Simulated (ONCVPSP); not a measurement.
# scandium ONCV: all-electron and pseudo phase curves

Sc, optimised norm-conserving Vanderbilt (ONCV), made with ONCVPSP 4.0.1 (PBE, fully relativistic). Core [Ne], reference 3s2 3p6 3d1 4s2. Waves: 3s+4s: rc 1.80 bohr, ncon 3, nbas 7, qcut 5.2 1/bohr, 2 projectors; 3p: rc 1.45 bohr, ncon 4, nbas 8, qcut 10.3 1/bohr, 3 projectors, debl 2.7 Ha; 3d: rc 2.70 bohr, ncon 5, nbas 10, qcut 5.5 1/bohr, 2 projectors, debl 0.8 Ha. Local part: polynomial inside 1.20 bohr (lpopt 3, dvloc0 0 Ha). Core correction: none.

Open shells are filled in proportion to 2j + 1.

The phase is arctan(r·R′/R) of the radial function R(r), unwrapped; energies in Ha, scanned from -4 to 5 Ha. A pole is an energy at which the radial function vanishes at the test radius. The pseudo phase is shifted by a multiple of π to meet the all-electron one at the reference energy, and phase errors are pseudo minus all-electron; the curves can meet again beyond the range given. Levels narrower than the energy grid can be missing from the lists of poles.

**Question.** For each channel, where are the poles, and over which energies does the pseudopotential scatter like the atom?

**Answer.**

```tsv
channel	radius (bohr)	reference energy (Ha)	poles, all-electron	poles, pseudo	unbroken range about the reference energy with phases within 0.05 rad	phase error 1 Ha above the reference energy (rad)
s	1.82	-0.15	-1.70	-1.70, 4.53	the whole range	-0.004
p3/2	1.47	-1.23	0.05	0.05	the whole range	-0.000
p1/2	1.47	-1.25	0.01	0.01	the whole range	-0.000
d5/2	2.74	-0.12	0.03, 2.15	0.03, 2.16	below 3.2	-0.000
d3/2	2.74	-0.12	0.03, 2.15	0.03, 2.16	below 3.2	-0.000
```

Phases in the d3/2 channel:

```json
{"E (Ha)": "-3.98", "all-electron": "1.423", "pseudo": "1.423"}
{"E (Ha)": "-3.50", "all-electron": "1.411", "pseudo": "1.411"}
{"E (Ha)": "-3.02", "all-electron": "1.397", "pseudo": "1.397"}
{"E (Ha)": "-2.54", "all-electron": "1.378", "pseudo": "1.378"}
{"E (Ha)": "-2.06", "all-electron": "1.353", "pseudo": "1.352"}
{"E (Ha)": "-1.58", "all-electron": "1.313", "pseudo": "1.313"}
{"E (Ha)": "-1.10", "all-electron": "1.243", "pseudo": "1.243"}
{"E (Ha)": "-0.62", "all-electron": "1.056", "pseudo": "1.056"}
{"E (Ha)": "-0.14", "all-electron": "-1.030", "pseudo": "-1.030"}
{"E (Ha)": "0.34", "all-electron": "-1.978", "pseudo": "-1.978"}
{"E (Ha)": "0.82", "all-electron": "-3.600", "pseudo": "-3.600"}
{"E (Ha)": "1.30", "all-electron": "-4.448", "pseudo": "-4.448"}
{"E (Ha)": "1.78", "all-electron": "-4.633", "pseudo": "-4.632"}
{"E (Ha)": "2.26", "all-electron": "-4.733", "pseudo": "-4.731"}
{"E (Ha)": "2.74", "all-electron": "-4.836", "pseudo": "-4.825"}
{"E (Ha)": "3.22", "all-electron": "-5.064", "pseudo": "-4.997"}
{"E (Ha)": "3.70", "all-electron": "-6.804", "pseudo": "-5.946"}
{"E (Ha)": "4.18", "all-electron": "-7.605", "pseudo": "-7.457"}
{"E (Ha)": "4.66", "all-electron": "-7.740", "pseudo": "-7.676"}
```

Time and hardware: the ONCVPSP run behind this needed 10 s on one thread (processor not recorded).
